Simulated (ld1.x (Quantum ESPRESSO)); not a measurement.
**Building the RRKJ potential for cadmium (PBE, scalar-relativistic).**

ld1.x (Quantum ESPRESSO) 7.5 input, shortened:

```
&input
   title='Cd', zed=48., rel=1, dft='PBE', iswitch=3,
   config='[Kr] 4d10 5s0 5p0'
 /
 &inputp
   pseudotype=2, tm=.false., lloc=-1, rcloc=1.45,
   nlcc=.true., rcore=1.05
 /
3
5S  1  0   0.00   0.00  1.90  1.90  0.0
5P  2  1   0.00   0.00  1.95  1.95  0.0
4D  3  2  10.00   0.00  1.45  1.45  0.0
 &test
   configts(1)='4d10 5s0 5p0'
 /
```

All-electron outer shells of the reference configuration (PBE, scalar-relativistic, ld1.x):

```
shell  level (eV)  outermost node (bohr)  outermost maximum (bohr)
   4p      -85.90                   0.43                      0.84
   4d      -30.44                   0.42                      0.98
   5s      -21.31                   1.06                      2.15
   5p      -14.59                   1.18                      2.60
```

What the tests gave:

```
Cutoffs needed      : 70 Ry and 80 Ry (the cutoffs (Ry, on a coarse ladder) from which the occupation-weighted sum of valence levels, in a spherical-Bessel basis at the reference potential, stays within 10 and 1 mRy of its value at 400 Ry)
Ghost test          : ghost states, extra bound levels that the all-electron valence spectrum of the same l lacks: s at -115.9 eV, p at -19.4 eV; a true bound ghost makes a file unfit for plane-wave use (spherical-Bessel basis up to 400 Ry, 20 bohr box)
Configuration tests : 1 of 7 tests not solved or not reliable; not counted: 4d10 5s1 5p1 (solver errors, printed error -14.7 eV)
```

Generation and tests took about 1.4 s on one core of a shared server CPU.
